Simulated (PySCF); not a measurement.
# Quadrupole couplings in SMILES [H][In]([H])([H])<-[O](C)C, C$_{2}$H$_{9}$InO

Bonds: In1-O2 2.381 Å, O2-C3 1.408 Å, O2-C4 1.409 Å. In1 carries H11, H12, H13; C3 carries H5, H6, H7; C4 carries H8, H9, H10.

Method: field gradients with picture change at PBE0/pcSseg-1 (x2c-TZVPall-2c with s functions decontracted on In), spin–orbit X2C-1e with SNSO screening, isolated molecule, Gaussian nuclear model, PBE0-D3(BJ)/def2-SVP geometry; PySCF 2.14 with density-fitted X2C routines.

Quadrupole moments (barn): 115In 0.77, 17O -0.02558.

(1) Give Vzz, the asymmetry η and eQq/h.

(2) What do the heavy atoms' gradients become without picture change?

Results:

(1) 
| nucleus | atoms | Vzz (au) | η | eQq/h (MHz) |
| --- | --- | --- | --- | --- |
| 115In | In1 | 5.927 | 0.02 | 1072.3 |
| 17O | O2 | -2.034 | 0.81 | 12.23 |

(2) 
| atoms | with picture change | without |
| --- | --- | --- |
| In1 | 5.927 | 6.498 |

Vzz in au. Without picture change the untransformed operator acts on decoupled orbitals, whose amplitude near the nucleus is too large.

Run time: the PySCF run behind this (13 atoms in its input) took 75 s (wall time) on one thread of AMD EPYC 7R13, with a peak memory of 1.3 GiB. The host was shared with other jobs.
